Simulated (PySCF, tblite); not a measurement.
Isomers of C6H10P2, one GFN2-xTB conformer each. Single-point energies are computed at PBE0/pcSseg-1 (PySCF, gas phase, no added dispersion term), electronic only.

| SMILES | GFN2-xTB relative energy (kJ/mol) |
| --- | --- |
| C=CC1=CP1P(C)C | 25.5 |
| C#CCP(P)C1CC1 | 0.0 |
| C=CC1=C(C)P1CP | 52.7 |

Conformers: `[CH2:1]=[CH:2][C:3]1=[CH:4][P:5]1[P:6]([CH3:7])[CH3:8]` with C1–C2–C3–C4 177°, C4–P5–P6–C7 -154°; `[CH:1]#[C:2][CH2:3][P:4]([PH2:5])[CH:6]1[CH2:7][CH2:8]1` with C2–C3–P4–P5 71°, C3–P4–P5–H -174° and -81°, C3–P4–C6–C7 92°; `[CH2:1]=[CH:2][C:3]1=[C:4]([CH3:5])[P:6]1[CH2:7][PH2:8]` with C1–C2–C3–C4 -175°, C4–P6–C7–P8 -124°, P6–C7–P8–H -36° and 56°.

Q: What does PBE0/pcSseg-1 give for the same structures?

A: 
```tsv
SMILES	PBE0/pcSseg-1 E (Eh)	PBE0/pcSseg-1 (kJ/mol)	GFN2-xTB (kJ/mol)	point group
C=CC1=CP1P(C)C	-916.67781	0.0	25.5	C1
C=CC1=C(C)P1CP	-916.66834	24.9	52.7	C1
C#CCP(P)C1CC1	-916.65294	65.3	0.0	C1
```

GFN2-xTB puts C#CCP(P)C1CC1 lowest instead; measured from each level's own lowest isomer, the values differ by up to 65.3 kJ/mol (C#CCP(P)C1CC1: 0.0 against 65.3). As drawn, the lowest has a C=C bond outside aromatic rings, which the highest lacks; the highest has a C≡C bond, which the lowest lacks.

Q: Which frontier levels, dipoles and rotational constants go with these structures?

A: 
| SMILES | HOMO (eV, PBE0/pcSseg-1) | LUMO (eV) | dipole (D) | A, B, C (MHz) |
| --- | --- | --- | --- | --- |
| C=CC1=CP1P(C)C | -5.89 | -1.46 | 0.70 | 2442, 956.4, 780.6 |
| C=CC1=C(C)P1CP | -6.12 | -1.20 | 2.39 | 1654, 1055, 740.2 |
| C#CCP(P)C1CC1 | -6.53 | 0.17 | 1.13 | 2314, 926.9, 713.3 |

Q: What happens when harmonic zero-point energies from GFN2-xTB frequencies are added?

A: 
```
        SMILES  ZPE (kJ/mol)  electronic (kJ/mol)  with ZPE (kJ/mol)
C=CC1=CP1P(C)C         358.8                  0.0                0.0
C=CC1=C(C)P1CP         351.9                 24.9               18.0
 C#CCP(P)C1CC1         353.9                 65.3               60.4
```

The zero-point energies span 6.9 kJ/mol. The order is unchanged.

Timing: 3 of the runs behind this (PBE0/pcSseg-1 NMR shielding; inputs of 18 atoms) needed 86 s to 1.7 min of wall time each, on one thread (processor not recorded).
